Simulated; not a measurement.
`C[SiH2]C(O)O` + H₂O → `C[SiH2]O` + `OCO`  (formal hydrolysis of the Si–C bond)

Computed with an electronic-structure code on PBE0-D4/def2-TZVP structures; ΔE is electronic, products minus reactants. CCSD(T)/CBS adds triple-zeta CCSD(T) − MP2 to the extrapolated MP2 energy (def2 sets, frozen cores). This one scheme is used for every species. Functionals use def2-TZVPP. One conformer a species, not always the lowest.

| level | ΔE (kcal/mol) |
| --- | --- |
| PBE | -26.0 |
| MP2/CBS(def2) | -28.1 |

(1) What does CCSD(T)/CBS give? (Estimate.)

Largest T1 diagnostic among the species: 0.011.

## Answers

(1) The calculation gave: -27.5 kcal/mol. The listed levels differ from it by 1.5, -0.6 kcal/mol.

From PBE to PBE0 (25 % exact exchange), in def2-TZVPP and without D4, ΔE moves by −1.5 kcal/mol. The D4 term adds +1.9 kcal/mol with B3LYP and +1.1 kcal/mol with PBE0; it sums over pairs of atoms, weighted by their polarisabilities, and B3LYP, whose exchange is more repulsive, gets the larger term.

B3LYP here is the variant with VWN-RPA as its local correlation; programs differ in this.

CCSD(T)/CBS has its own doubt, a few kJ/mol and more with outer-core shells, so smaller differences from it don't rank the levels.

Wall-clock times of runs on species here (3 to 13 atoms): PBE0-D4/def2-TZVPP single point (4 runs), 0.2 to 2.6 s each on 2 to 4 threads; PBE0-D4/def2-TZVP vibrational analysis (2 runs), 0.8 s to 2.1 min each on 2 threads. They ran on AMD EPYC 7R13 or Intel Xeon Platinum 8488C (where recorded). Some hosts were shared, and the program was a development build.
